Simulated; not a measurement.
A set of 12 reactions (group exchange), with CCSD(T)/CBS values in kJ/mol:

```csv
reaction,ΔE
`[CH3][GaH][GeH2][C]#N` + `N=CF` → `[CH3][GaH][C](=N)F` + `N#[C][GeH3]`,44.9
`FC(F)C1(F)OC1(F)F` + `F/C=C/C(F)F` → `F/C(=C/C(F)F)C(F)F` + `FC1OC1(F)F`,1.8
`SBBCl` + SiH₄ → `[SiH3]BCl` + `BS`,8.2
`BI` + `[CH3][GeH2][SeH]` → `B[CH2][GeH2][SeH]` + HI,55.0
`C[B]([AlH2])[GeH3]` + `COC(=O)OC` → `CCOC(=O)OC` + `[AlH2][BH][GeH3]`,30.2
`O[B-]1(Cl)OC(C(F)(F)F)=CC(C(F)(F)F)=[O+]1` + CH₄ → `C[B-]1(Cl)OC(C(F)(F)F)=CC(C(F)(F)F)=[O+]1` + H₂O,94.4
`[SiH3][SiH]1CBC1` + `ClB[SeH]` → `[SiH3]B(Cl)[SeH]` + `B1C[SiH2]C1`,13.9
`[SH][Al]1[CH2][SiH2]1` + `C[SiH3]` → `C[SiH2][Al]1[CH2][SiH2]1` + H₂S,106.0
`O[Si](Cl)(Cl)Cl` + `C#N` → `N#C[Si](Cl)(Cl)Cl` + H₂O,82.0
`[NH2][Al]([SiH3])[CH2][SiH3]` + `FC(F)Cl` → `FC(F)([SiH3])Cl` + `[NH2][AlH][CH2][SiH3]`,34.3
`C[Si](C)(F)BF` + `[GaH3]` → `C[Si](C)(F)[GaH2]` + `BF`,-39.9
`[OH][GaH][F]` + `CC(C)Cl` → `[OH][GaH][Cl]` + `CC(C)F`,-21.6
```

Program: an electronic-structure code. Geometries: PBE0-D4/def2-TZVP. ΔE: electronic, gas phase. CBS: MP2 limit from def2 TZ/QZ plus the TZ coupled-cluster correction, frozen cores. This one scheme is used for every species. Double bonds are as drawn, so ΔE can hold a change between cis and trans. DFT in def2-TZVPP. B3LYP here is the variant with VWN-RPA as its local correlation; programs differ in this. Elements past krypton have def2 core potentials. For Ga, Ge, I, Se outer-core shells are correlated without core-valence functions, which leaves a few kJ/mol of doubt a bond. Scalar relativity is left out up to krypton. Each species was taken in one conformer, which may not be the lowest.

Question: Give the mean, mean absolute and largest difference (level minus CCSD(T)/CBS, kJ/mol) for: PBE-D4, r2SCAN-D4, PBE0-D4, B3LYP-D4, B2PLYP, PBE, B3LYP, HF/def2-TZVPP, MP2/def2-TZVPP, SCS-MP2/def2-TZVPP, MP2/def2-QZVPP, HF/CBS(def2), MP2/CBS(def2), CCSD/CBS(def2). (An estimate is asked.)

Answer: The calculation gave: 
```csv
level,mean,mean absolute,largest
PBE-D4,0.3,5.0,-12.1
r2SCAN-D4,2.1,3.5,12.1
PBE0-D4,1.1,4.9,11.8
B3LYP-D4,0.7,3.2,10.8
B2PLYP,1.8,2.9,12.0
PBE,0.9,5.3,-11.0
B3LYP,1.7,3.7,16.2
HF/def2-TZVPP,3.5,8.8,23.5
MP2/def2-TZVPP,1.7,2.7,8.6
SCS-MP2/def2-TZVPP,1.2,2.7,7.4
MP2/def2-QZVPP,1.4,3.1,9.7
HF/CBS(def2),3.6,8.4,22.6
MP2/CBS(def2),1.0,3.6,9.7
CCSD/CBS(def2),0.3,1.2,3.2
```

The largest T1 diagnostic in the set is 0.015, for `O[B-]1(Cl)OC(C(F)(F)F)=CC(C(F)(F)F)=[O+]1` (customary mark 0.02).

CCSD(T)/CBS is a level of theory with its own doubt, and the functionals carry their triple-zeta basis error, so these figures describe this set and don't rank the functionals.

Wall times of runs on species here (2 to 20 atoms): PBE-D4/def2-TZVPP single point (47 runs), 0.2 to 12 s each on 2 to 11 threads, plus one NVIDIA H100 GPU for 9 of the runs; r2SCAN-D4/def2-TZVPP single point (47 runs), 0.45 to 11 s each on 2 to 11 threads, plus one NVIDIA H100 GPU for 9 of the runs; MP2/def2-QZVPP single point (34 runs), 2.8 to 54 s each on 2 to 11 threads, plus one NVIDIA H100 GPU for 10 of the runs; PBE0-D4/def2-TZVP vibrational analysis (36 runs), 0.8 s to 3.4 min each on 2 to 4 threads, plus one NVIDIA H100 GPU for 4 of the runs. They ran on various AMD EPYC, Arm Neoverse and Intel Xeon processors (where recorded). Some hosts and some GPUs were shared, so the times are rough. The program was a development build.
